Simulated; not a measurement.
Reactions of `O=C[SiH]([SiH3])[SiH3]`.

Isolated molecules relaxed with PBE0-D4/def2-TZVP; ΔE leaves out vibrations. CCSD(T)/CBS adds triple-zeta CCSD(T) − MP2 to the extrapolated MP2 energy (def2 sets, frozen cores). This one scheme is used for every species, atoms too. DFT in def2-TZVPP. Open shells (•) are unrestricted, without spin–orbit coupling. Spin–orbit coupling would lower the free atoms: a little for C, O, Si. For Ga outer-core shells are correlated without core-valence functions, so the limit isn't a true one: a few kJ/mol of doubt a bond, and 10 to 20 or more in all where bonds break to atoms. Scalar relativity is left out up to krypton. One conformer a species, not always the lowest.

```json
{"reaction": "`O=C[SiH]([SiH3])[SiH3]` → `OC[SiH]1[SiH2][SiH2]1`", "r2SCAN-D4 (kcal/mol)": "8.5", "B2PLYP (kcal/mol)": "13.3", "PBE-D4 (kcal/mol)": "7.7", "PBE0-D4 (kcal/mol)": "5.9", "CCSD(T)/CBS(def2) (kcal/mol)": "9.8"}
{"reaction": "`O=C[SiH]([SiH3])[SiH3]` → `C[SiH]1[SiH2]O[SiH2]1`", "r2SCAN-D4 (kcal/mol)": "-71.6", "B2PLYP (kcal/mol)": "-70.0", "PBE-D4 (kcal/mol)": "-66.1", "PBE0-D4 (kcal/mol)": "-71.1", "CCSD(T)/CBS(def2) (kcal/mol)": "-72.7"}
{"reaction": "`O=C[SiH]([SiH3])[SiH3]` + `CC=O` → `O=CCC=O` + `[SiH3][SiH2][SiH3]`", "r2SCAN-D4 (kcal/mol)": "0.6", "B2PLYP (kcal/mol)": "0.7", "PBE-D4 (kcal/mol)": "1.4", "PBE0-D4 (kcal/mol)": "0.6", "CCSD(T)/CBS(def2) (kcal/mol)": "0.9"}
{"reaction": "`O=C[SiH]([SiH3])[SiH3]` + H₂ → `[SiH3][SiH2][SiH3]` + `C=O`", "r2SCAN-D4 (kcal/mol)": "-6.6", "B2PLYP (kcal/mol)": "-9.5", "PBE-D4 (kcal/mol)": "-5.7", "PBE0-D4 (kcal/mol)": "-8.0", "CCSD(T)/CBS(def2) (kcal/mol)": "-8.3"}
{"reaction": "`O=C[SiH]([SiH3])[SiH3]` + `[SiH3][GaH][SH]` → `[SiH3][S][GaH][SiH3]` + `O=C[SiH2][SiH3]`", "r2SCAN-D4 (kcal/mol)": "-10.2", "B2PLYP (kcal/mol)": "-11.6", "PBE-D4 (kcal/mol)": "-8.3", "PBE0-D4 (kcal/mol)": "-9.5", "CCSD(T)/CBS(def2) (kcal/mol)": "-11.7"}
{"reaction": "`O=C[SiH]([SiH3])[SiH3]` + HCl → `O=C[SiH]([SiH3])Cl` + SiH₄", "r2SCAN-D4 (kcal/mol)": "-19.4", "B2PLYP (kcal/mol)": "-21.6", "PBE-D4 (kcal/mol)": "-16.6", "PBE0-D4 (kcal/mol)": "-17.8", "CCSD(T)/CBS(def2) (kcal/mol)": "-20.3"}
{"reaction": "`O=C[SiH]([SiH3])[SiH3]` → C• + 8 H• + O• + 3 Si•", "r2SCAN-D4 (kcal/mol)": "1006.5", "B2PLYP (kcal/mol)": "989.5", "PBE-D4 (kcal/mol)": "1010.5", "PBE0-D4 (kcal/mol)": "997.2", "CCSD(T)/CBS(def2) (kcal/mol)": "1005.0"}
{"reaction": "`O=C[SiH]([SiH3])[SiH3]` + H–F → `O=C[SiH](F)[SiH3]` + SiH₄", "r2SCAN-D4 (kcal/mol)": "-26.1", "B2PLYP (kcal/mol)": "-29.5", "PBE-D4 (kcal/mol)": "-21.4", "PBE0-D4 (kcal/mol)": "-22.4", "CCSD(T)/CBS(def2) (kcal/mol)": "-26.1"}
{"reaction": "`O=C[SiH]([SiH3])[SiH3]` + CH₄ → `C[SiH]([SiH3])[SiH3]` + `C=O`", "r2SCAN-D4 (kcal/mol)": "0.6", "B2PLYP (kcal/mol)": "-0.3", "PBE-D4 (kcal/mol)": "1.1", "PBE0-D4 (kcal/mol)": "-0.5", "CCSD(T)/CBS(def2) (kcal/mol)": "-0.9"}
{"reaction": "`O=C[SiH]([SiH3])[SiH3]` + `[AlH3]` → `[AlH2][SiH]([SiH3])[SiH3]` + `C=O`", "r2SCAN-D4 (kcal/mol)": "-9.8", "B2PLYP (kcal/mol)": "-8.8", "PBE-D4 (kcal/mol)": "-10.7", "PBE0-D4 (kcal/mol)": "-11.6", "CCSD(T)/CBS(def2) (kcal/mol)": "-10.1"}
```

Largest T1 diagnostic: 0.016, for `O=CCC=O`.

Wall-clock times of runs on species here (2 to 14 atoms): PBE-D4/def2-TZVPP single point (20 runs), 0.1 to 4.3 s each; PBE0-D4/def2-TZVPP single point (20 runs), 0.05 to 6.5 s each; r2SCAN-D4/def2-TZVPP single point (20 runs), 0.2 to 8 s each; PBE0-D4/def2-TZVP vibrational analysis (15 runs), 0.15 s to 5.7 min each; PBE0-D4/def2-TZVP relaxation (20 runs), 0.15 s to 2.1 min each; CCSD(T)/def2-TZVPP single point (20 runs), 0.1 s to 5.4 min each. They ran on 2 to 4 threads of various Arm Neoverse and Intel Xeon processors (where recorded). Some hosts were shared with other jobs. The program was a development build.
